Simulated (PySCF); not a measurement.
Magnetic shielding above rings: a mixed set.

NICS = −σ at a ghost point: NICS(0) at the centroid of the ring atoms, NICS(1) 1 Å to either side along the normal of their mean plane, zz for the tensor component along that normal. Level: GIAO PBE0/pcSseg-1 (PySCF, non-relativistic, gas phase) on the GFN2-xTB geometries, one conformer each. Atom numbers follow the mapped SMILES.

**Question.** Order these rings by mean NICS(1)zz, lowest (most negative) first (ppm).
A. ring C3–C4–C5 in `[N:1]#[C:2][CH:3]1[CH2:4][CH2:5]1`
B. ring C3–C4–C5–C6 in `[N:1]#[C:2][C@@H:3]1[CH2:4][CH2:5][C@H:6]1[SiH2:7][PH2:8]`
C. ring C3–C4–C5 in `[CH2:1]=[C:2]([c:3]1[cH:4][c:5]1=[O:6])[C@H:7]([CH3:8])[C:9]([F:10])([F:11])[F:12]`
D. ring C7–C8–N9–N10–N11 in `[CH3:1][CH2:2][c:3]1[cH:4][cH:5][cH:6][c:7]2[cH:8][n:9][n:10][n:11]12`
E. ring C3–C4–C5–C6–C7–S8 in `[F:1][CH2:2][C@H:3]1[CH2:4][CH2:5][CH2:6][CH2:7][S:8]1`
F. ring C3–C4–C5 in `[C-:1]#[N+:2][CH:3]1[CH2:4][CH2:5]1`
G. ring N3–C4–C5–N6–Si7 in `[CH2:1]=[CH:2][N:3]1[CH2:4][CH2:5][NH:6][SiH2:7]1`

**Answer.** D (-40.2), A (-23.2), F (-21.8), C (-11.5), G (-2.5), E (2.4), B (4.2).

| SMILES | ring | NICS(0) | NICS(1) | NICS(1)zz | HOMA | rms pucker (Å) | ring atoms with four or more neighbours |
| --- | --- | --- | --- | --- | --- | --- | --- |
| CCc1cccc2cnnn12 | 5-membered ring with 3 N; formal bonds all aromatic | -15.4 | -15.5 | -40.2 | 0.93 | 0.00 | 0 |
| N#CC1CC1 | 3-membered carbocycle; formal bonds all single | -44.3 | -8.7 | -23.2 | – | 0.00 | 3 |
| [C-]#[N+]C1CC1 | 3-membered carbocycle; formal bonds all single | -41.9 | -8.5 | -21.8 | – | 0.00 | 3 |
| C=C(c1cc1=O)[C@H](C)C(F)(F)F | 3-membered carbocycle; bonds drawn aromatic by RDKit's count | -16.9 | -9.1 | -11.5 | 0.60 | 0.00 | 0 |
| C=CN1CCN[SiH2]1 | 5-membered ring with 2 N and Si; formal bonds all single | -6.9 | -2.5 | -2.5 | – | 0.13 | 3 |
| FC[C@H]1CCCCS1 | 6-membered ring with S; formal bonds all single | -2.3 | -1.4 | 2.4 | – | 0.26 | 5 |
| N#C[C@@H]1CC[C@H]1[SiH2]P | 4-membered carbocycle; formal bonds all single | 0.3 | 0.0 | 4.2 | – | 0.07 | 4 |

NICS(0) gives another order. The isotropic NICS(1) gives another order. HOMA uses Krygowski's 1993 parameters; it is left out where a ring has a four-coordinate atom, a triple bond, no multiple bond or a kind of bond without parameters. NICS(1) and NICS(1)zz are means over the two faces.

Cost: 7 timed runs behind this (PBE0/pcSseg-1 NMR shielding; inputs of 10 to 20 atoms) took 5.6 to 71 s of wall time each (median 47 s), on one thread of Arm Neoverse N1 or Arm Neoverse V2 (where recorded). Some machines were shared with other jobs, which can slow a run.
